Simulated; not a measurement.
**What each rung costs, and what it gives**

The pair of H2 (SMILES [H][H], atoms 1–2) and C2H4O2 (SMILES COC=O, atoms 3–10), both closed shells, in one local arrangement (a lower one may exist), relaxed at PBE0-D4/def2-TZVP:

H1  (0.136, 0.037, -3.327)
H2  (0.348, -0.029, -2.614)
C3  (-0.995, 0.256, 0.402)
O4  (0.350, -0.080, 0.061)
C5  (1.153, -0.330, 1.091)
O6  (0.841, -0.296, 2.245)
H7  (-1.019, 1.153, 1.021)
H8  (-1.506, 0.429, -0.542)
H9  (-1.465, -0.563, 0.948)
H10  (2.158, -0.576, 0.717)
(Å)

Interaction energies are counterpoise-corrected; the time is that of the whole pair.

Computed with an electronic-structure code (basis: as named in each row); correlated methods freeze the cores. B3LYP uses VWN-RPA correlation. Extrapolation: Hartree–Fock as exp(−7.88 √X), correlation as X^−2.97.

Times are rough, for one single point on 4 threads of a shared host (Intel Xeon Platinum 8488C).

The estimate by CCSD(T) at an estimated basis limit (MP2 extrapolated from triple and quadruple zeta, plus CCSD(T) − MP2 in triple zeta) is -0.026 eV.

```json
{"method": "HF", "basis": "STO-3G", "time (s)": "under 1", "interaction energy (eV)": "0.004", "method less estimate": "0.030"}
{"method": "PBE-D4", "basis": "STO-3G", "time (s)": "under 1", "interaction energy (eV)": "-0.026", "method less estimate": "0.000"}
{"method": "SPW92", "basis": "def2-SVP", "time (s)": "under 1", "interaction energy (eV)": "-0.050", "method less estimate": "-0.024"}
{"method": "B3LYP-D4", "basis": "6-31G", "time (s)": "under 1", "interaction energy (eV)": "-0.026", "method less estimate": "0.000"}
{"method": "PBE-D4", "basis": "def2-SVP", "time (s)": "under 1", "interaction energy (eV)": "-0.035", "method less estimate": "-0.009"}
{"method": "PBE0-D4", "basis": "def2-SVP", "time (s)": "under 1", "interaction energy (eV)": "-0.030", "method less estimate": "-0.004"}
{"method": "PBE-D4", "basis": "def2-TZVPPD", "time (s)": "1", "interaction energy (eV)": "-0.033", "method less estimate": "-0.007"}
{"method": "revPBE-D4", "basis": "def2-TZVPPD", "time (s)": "1", "interaction energy (eV)": "-0.028", "method less estimate": "-0.002"}
{"method": "BLYP-D4", "basis": "def2-TZVPPD", "time (s)": "1", "interaction energy (eV)": "-0.019", "method less estimate": "0.007"}
{"method": "PBE0-D4", "basis": "def2-TZVPPD", "time (s)": "1", "interaction energy (eV)": "-0.029", "method less estimate": "-0.003"}
{"method": "wB97M-V", "basis": "def2-SVP", "time (s)": "2", "interaction energy (eV)": "-0.022", "method less estimate": "0.004"}
{"method": "HSE06-D4", "basis": "def2-TZVPPD", "time (s)": "2", "interaction energy (eV)": "-0.029", "method less estimate": "-0.003"}
{"method": "B3LYP-D4", "basis": "def2-TZVPPD", "time (s)": "2", "interaction energy (eV)": "-0.023", "method less estimate": "0.003"}
{"method": "r2SCAN-D4", "basis": "def2-TZVPPD", "time (s)": "2", "interaction energy (eV)": "-0.016", "method less estimate": "0.010"}
{"method": "CCSD(T)", "basis": "def2-SVP", "time (s)": "2", "interaction energy (eV)": "-0.009", "method less estimate": "0.017"}
{"method": "B2PLYP", "basis": "def2-TZVPPD", "time (s)": "3", "interaction energy (eV)": "-0.012", "method less estimate": "0.014"}
{"method": "B97M-V", "basis": "def2-TZVPPD", "time (s)": "4", "interaction energy (eV)": "-0.024", "method less estimate": "0.002"}
{"method": "wB97M-V", "basis": "def2-TZVPPD", "time (s)": "4", "interaction energy (eV)": "-0.022", "method less estimate": "0.004"}
{"method": "wB97X-V", "basis": "def2-TZVPPD", "time (s)": "4", "interaction energy (eV)": "-0.025", "method less estimate": "0.001"}
{"method": "MP2", "basis": "def2-QZVPPD", "time (s)": "16", "interaction energy (eV)": "-0.024", "method less estimate": "0.002"}
{"method": "CCSD(T)", "basis": "def2-TZVPPD", "time (s)": "69", "interaction energy (eV)": "-0.024", "method less estimate": "0.002"}
```

No T1 diagnostic of these runs exceeds 0.016.
